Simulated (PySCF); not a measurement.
Match the calculated data to a structure.

All candidates are C6H9FSi.

- NMR, other nuclei: isotropic shieldings of nuclei other than C and H, by class: 416 (1 F), 396 (1 Si) ppm [GIAO PBE0/pcSseg-1]
- UV, first state: lowest singlet excitation: 4.18 eV (297 nm, f = 0.067) [TDDFT B3LYP/def2-SVPD]
- Rotational structure: rotational constants A, B, C: 2.433, 1.261, 0.848 GHz [GFN2-xTB]
- 13C NMR: chemical shifts (computed TMS as zero) by class: 168.6 (1 C), 152.3 (1 C), 147.7 (1 C), 121.8 (1 C), 88.1 (1 C), 25.2 (1 C) ppm [GIAO PBE0/pcSseg-1]
- 1H NMR: chemical shifts (computed TMS as zero) by class: 7.03 (1 H), 5.68 (2 H), 5.63 (1 H), 4.56 (2 H), 2.23 (3 H) ppm [GIAO PBE0/pcSseg-1]
- Polarisability: 97.0 au [B3LYP/def2-SVPD]

Gas-phase values; electronic properties from PySCF, density fitting. Levels stand in brackets. Geometry: GFN2-xTB, one conformer, isolated molecule. NMR values are class means; diastereotopic atoms form classes of their own.

**Question.** Which candidate is it?
A. `CC#C[C@H]1C[Si@H](F)C1`
B. `CC1=C[SiH2]C(CF)=C1`
C. `C#C[C@@]1(F)CC[SiH2]C1`

**Answer.** B. It is `CC1=C[SiH2]C(CF)=C1`. Numbering: `[CH3:1][C:2]1=[CH:3][SiH2:4][C:5]([CH2:6][F:7])=[CH:8]1`. Its formula, C6H9FSi, gives 3 degrees of unsaturation: 1 ring and 2 π bonds in the structure found. 6 carbons fall into 6 classes; from least to most shielded: fully substituted alkene carbon [C2] (168.6 ppm), fully substituted alkene carbon [C5] (152.3 ppm), alkene CH carbon [C8] (147.7 ppm), alkene CH carbon [C3] (121.8 ppm), sp3 C–F carbon [C6] (88.1 ppm), allylic carbon [C1] (25.2 ppm). Hydrogen classes from least to most shielded: 1 H on an alkene CH carbon, C8 (7.03 ppm), 2 H on an sp3 C–F carbon, C6 (5.68 ppm), 1 H on an alkene CH carbon, C3 (5.63 ppm), 2 H on an SiH2 silicon, Si4 (4.56 ppm), 3 H on an allylic carbon, C1 (2.23 ppm). The other shieldings belong to: 416 ppm, alkyl fluorine [F7]; 396 ppm, SiH2 silicon [Si4]. S1 is mainly HOMO→LUMO (weight 0.98); the largest Löwdin shares of the orbital it empties are 0.28 on an alkene CH carbon, 0.20 on a fully substituted alkene carbon, 0.17 on a fully substituted alkene carbon and 0.15 on an alkene CH carbon, of the orbital it fills 0.19 on a fully substituted alkene carbon, 0.17 on a fully substituted alkene carbon, 0.17 on an alkene CH carbon and 0.16 on an alkene CH carbon. The optimised geometry has point group Cs and is an asymmetric top.

The others, at the same levels:
- `CC#C[C@H]1C[Si@H](F)C1` fails: it has 5 carbon classes against 6; its computed 13C shifts are 92.7 (1 C), 84.8 (1 C), 34.5 (2 C), 20.4 (1 C), 4.9 (1 C) ppm, 1H shifts are 5.82 (1 H), 3.13 (1 H), 2.43 (2 H), 1.99 (3 H), 1.83 (2 H) ppm and rotational constant A is 5.579 GHz (against 2.433 GHz).
- `C#C[C@@]1(F)CC[SiH2]C1` fails: its computed 13C shifts are 96.4 (1 C), 89.0 (1 C), 82.3 (1 C), 44.9 (1 C), 27.0 (1 C), 7.2 (1 C) ppm, 1H shifts are 4.39 (1 H), 4.31 (1 H), 2.67 (1 H), 2.17 (1 H), 1.83 (1 H), 1.60 (1 H), 1.37 (1 H), 1.19 (1 H), 1.03 (1 H) ppm and lowest singlet excitation is 6.24 eV (199 nm, f = 0.001) (against 4.18 eV).

Each candidate is one conformer, not necessarily the lowest. The conformers computed, where there is a choice (atom-mapped SMILES and torsion angles):
- `[CH3:1][C:2]1=[CH:3][SiH2:4][C:5]([CH2:6][F:7])=[CH:8]1`: Si4–C5–C6–F7 180°

The conformers of `C#C[C@@]1(F)CC[SiH2]C1` aren't listed.

Run times: 6 timed runs behind this (inputs of 17 atoms) took 35 s to 2.2 min of wall time each (median 1.7 min), on one thread of various Arm Neoverse and Intel Xeon processors. For example: PBE0/pcSseg-1 NMR shielding (3 runs), 35 s to 1.8 min each; TDDFT B3LYP/def2-SVPD (2 runs), 98 s to 1.7 min each. Each time covers all that its run computed. The hosts were shared with other jobs.
